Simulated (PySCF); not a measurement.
Identify the unknown among the candidates.

All candidates are C4H9BN2.

| technique | computed result |
| --- | --- |
| 13C NMR | chemical shifts (computed TMS as zero) by class: 140.6 (1 C), 135.6 (1 C), 133.8 (1 C), 31.6 (1 C) ppm [GIAO CAM-B3LYP/pcSseg-1] |
| Polarisability | 80.9 au [wB97X-D/def2-SVPD] |
| UV, first state | lowest singlet excitation: 5.88 eV (211 nm, f = 0.289) [TDDFT wB97X-D/def2-SVPD] |
| Triplet | lowest triplet excitation (Tamm–Dancoff): 3.65 eV [TDA wB97X-D/def2-SVPD] |
| 1H NMR | chemical shifts (computed TMS as zero) by class: 5.76 (1 H), 5.75 (1 H), 3.23 (3 H), 2.28 (2 H), 1.46 (2 H) ppm [GIAO CAM-B3LYP/pcSseg-1] |
| Couplings | largest of the computed one-bond spin–spin couplings (means over like bonds): 13C–1H +172.7, 13C–1H +172.3, 13C–1H +126.9 (×2), 11B–1H +110.8 (×2), 13C–13C +80.1, 13C–13C +75.3, 15N–1H -71.9 (×3), 13C–11B +45.2 Hz [B3LYP/pcJ-1, spin–dipole term left out for some pairs] |
| Dipole | 1.98 D [wB97X-D/def2-SVPD] |
| Rotational structure | rotational constants A, B, C: 3.379, 2.218, 1.445 GHz [PBE0-D3(BJ)/def2-SVP] |

The electronic properties come from PySCF, for the isolated species, density fitting. Levels stand in brackets. The structure is a single PBE0-D3(BJ)/def2-SVP conformer in the gas phase; no vibrational or solvent corrections. NMR classes are plain means over equivalent atoms (diastereotopic ones count apart unless rotation or inversion swaps them), as if these changed places fast.

Question: Which candidate is it?
A. `C=CN1BNCC1`
B. `C=C[C@@H]1CNBN1`
C. `C=C(C#N)C[BH2-][NH3+]`

Answer: C. It is `C=C(C#N)C[BH2-][NH3+]`. Numbering: `[CH2:1]=[C:2]([C:3]#[N:4])[CH2:5][BH2-:6][NH3+:7]`. 4 carbons fall into 4 classes; from least to most shielded: fully substituted alkene carbon [C2] (140.6 ppm), terminal =CH2 carbon [C1] (135.6 ppm), nitrile carbon [C3] (133.8 ppm), sp3 carbon bound to boron [C5] (31.6 ppm). Hydrogen classes from least to most shielded: 1 H on a terminal =CH2 carbon, C1 (5.76 ppm), 1 H on a terminal =CH2 carbon, C1 (5.75 ppm), 3 H on a nitrogen bonded to B and 3 H, N7 (3.23 ppm, a mean of values up to 2.9 ppm apart in this geometry), 2 H on a four-coordinate boron, B6 (2.28 ppm), 2 H on an sp3 carbon bound to boron, C5 (1.46 ppm). The couplings run between: +172.7 Hz, terminal =CH2 carbon [C1] and its hydrogen; +172.3 Hz, terminal =CH2 carbon [C1] and its hydrogen; +126.9 Hz, sp3 carbon bound to boron [C5] and its hydrogen (with 1 like pair); +110.8 Hz, four-coordinate boron [B6] and its hydrogen (with 1 like pair); +80.1 Hz, terminal =CH2 carbon [C1] and fully substituted alkene carbon [C2]; +75.3 Hz, fully substituted alkene carbon [C2] and nitrile carbon [C3]; -71.9 Hz, nitrogen bonded to B and 3 H [N7] and its hydrogen (with 2 like pairs); +45.2 Hz, sp3 carbon bound to boron [C5] and four-coordinate boron [B6]. The optimised geometry has point group C1 and is an asymmetric top.

The others, at the same levels:
- `C=C[C@@H]1CNBN1` fails: its computed 13C shifts are 157.3 (1 C), 122.2 (1 C), 63.2 (1 C), 53.5 (1 C) ppm, 1H shifts are 5.93 (1 H), 5.14 (1 H), 5.07 (1 H), 4.18 (1 H), 3.91 (1 H), 3.63 (1 H), 3.04 (1 H), 2.26 (1 H), 2.06 (1 H) ppm and lowest triplet excitation (Tamm–Dancoff) is 4.54 eV (against 3.65 eV).
- `C=CN1BNCC1` fails: its computed 13C shifts are 149.1 (1 C), 89.3 (1 C), 46.8 (1 C), 46.6 (1 C) ppm, 1H shifts are 6.70 (1 H), 4.29 (1 H), 3.92 (1 H), 3.79 (1 H), 3.53 (2 H), 3.26 (2 H), 2.56 (1 H) ppm and lowest triplet excitation (Tamm–Dancoff) is 4.15 eV (against 3.65 eV).

Each candidate is one conformer, not necessarily the lowest. Dipoles, sizes and rotational constants follow the conformer. The torsions of the flexible species, by atom-mapped SMILES:
- `[CH2:1]=[C:2]([C:3]#[N:4])[CH2:5][BH2-:6][NH3+:7]`: C1–C2–C5–B6 -118°, C2–C5–B6–N7 -73°

The conformers of `C=C[C@@H]1CNBN1` and `C=CN1BNCC1` aren't listed.

Wall times with 16 atoms in the input: CAM-B3LYP/pcSseg-1 NMR shielding (3 runs), 15 to 42 s each; PBE0-D3(BJ)/def2-SVP geometry optimisation, 38 s; B3LYP/pcJ-1 indirect spin-spin coupling, 38 s; TDDFT wB97X-D/def2-SVPD (3 runs), 78 s to 2.3 min each. They ran on one thread of various AMD EPYC and Arm Neoverse processors. Each time covers all that its run computed. The hosts were shared with other jobs, which can slow a run.
